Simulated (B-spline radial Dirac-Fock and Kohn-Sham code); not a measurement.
# Auger decay of the L1 hole in Db²⁺

System: Db²⁺ in the configuration [Rn] 5f14 6d2 7s1 (predicted ground configuration).

Input of the calculation (task.json; shells as n, l, electrons):

```json
{"items": [{
  "Z": 105,
  "q": 2,
  "cfg": [[1, 0, 2], [2, 0, 2], [2, 1, 6], [3, 0, 2], [3, 1, 6], [3, 2, 10], [4, 0, 2], [4, 1, 6], [4, 2, 10], [4, 3, 14], [5, 0, 2], [5, 1, 6], [5, 2, 10], [5, 3, 14], [6, 0, 2], [6, 1, 6], [6, 2, 2], [7, 0, 1]],
  "A": 268,
  "rrms": 5.9599,
  "do": ["binding", "quiet", "decay"],
  "holes": ["K", "L1", "L2", "L3", "M1", "M2", "M3", "M4", "M5", "N1", "N2", "N3", "N4", "N5", "N6", "N7"]
}]}
```

Command: `python xray_run.py task.json out`

Calculated with an atomic code on a B-spline grid, using independent-particle rates on relativistic LDA orbitals of the hole state (multipoles up to L = 3, Coulomb Auger matrix elements, transition energies from Dirac-Fock). Kinetic energies are configuration averages from the vacuum level; the two-hole energies are estimated from single-hole states.

| transition | kinetic energy (eV) | width (meV) | share (%) |
| --- | --- | --- | --- |
| L1-L2N7 | 215.7 | 258 | 1.9 |
| L1-L3M2 | 306.4 | 375 | 2.7 |
| L1-L3M3 | 2135.9 | 394 | 2.8 |
| L1-L3M4 | 2822.4 | 3250 | 23.4 |
| L1-L3M5 | 3165.8 | 3700 | 26.7 |
| L1-L3N4 | 7117.2 | 591 | 4.3 |
| L1-L3N5 | 7208.0 | 665 | 4.8 |
| L1-L3N6 | 7665.2 | 301 | 2.2 |
| L1-L3N7 | 7690.6 | 346 | 2.5 |
| L1-M1M3 | 17119.3 | 268 | 1.9 |

Coster-Kronig rates are the weakest part of this model and often come out 1.5 to 2.5 times too large. The listed channels hold 73 % of the non-radiative rate. Summed by principal shells, of 13.9 eV in all: LLM 55.7 %, LLN 20.3 %, LMM 10.5 %, LLO 5.8 %, LMN 4.9 %, LMO 1.2 %.
